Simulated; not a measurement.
Results of a calculation; reference values are marked as such.
Initial-state core-level shifts of neutral bohrium when its valence configuration changes from [Rn] 5f14 6d5 7s2. Code: a radial shooting solver on a logarithmic mesh with Libxc functionals. Model: scalar-relativistic Kohn-Sham, PBE, spin-polarised, spherical densities, point nucleus; open shells are filled with parallel spins first (spin-orbit coupling, left out, can overturn this in heavy ions). Shifts are changes of the shell-averaged eigenvalues in eV (positive: less bound).

[
 {"valence": "5f14 6d5 7s1 7p1", "2p": "-1.823", "3s": "-1.829", "4d": "-1.834", "5s": "-1.838"},
 {"valence": "5f14 6d6 7p1", "2p": "-0.822", "3s": "-0.845", "4d": "-0.855", "5s": "-0.856"},
 {"valence": "5f13.5 6d5 7s2 7p0.5", "2p": "-5.524", "3s": "-5.817", "4d": "-5.704", "5s": "-5.533"},
 {"valence": "5f13 6d5 7s2 7p1", "2p": "-11.180", "3s": "-11.776", "4d": "-11.535", "5s": "-11.173"},
 {"valence": "5f14 6d4 7s1 7p2", "2p": "-5.322", "3s": "-5.310", "4d": "-5.308", "5s": "-5.306"},
 {"valence": "5f14 6d4 7s2 7p1", "2p": "-3.667", "3s": "-3.650", "4d": "-3.643", "5s": "-3.638"},
 {"valence": "5f13 6d4 7s1 7p3", "2p": "-16.576", "3s": "-17.151", "4d": "-16.899", "5s": "-16.524"},
 {"valence": "5f14 6d5.5 7s1.5", "2p": "+0.579", "3s": "+0.572", "4d": "+0.570", "5s": "+0.570"},
 {"valence": "5f14 6d6 7s1", "2p": "+1.127", "3s": "+1.113", "4d": "+1.109", "5s": "+1.110"}
]

Run times: 10 timed runs behind this needed 0.59 to 0.75 s of wall time each (median 0.68 s), on one thread (processor not recorded).
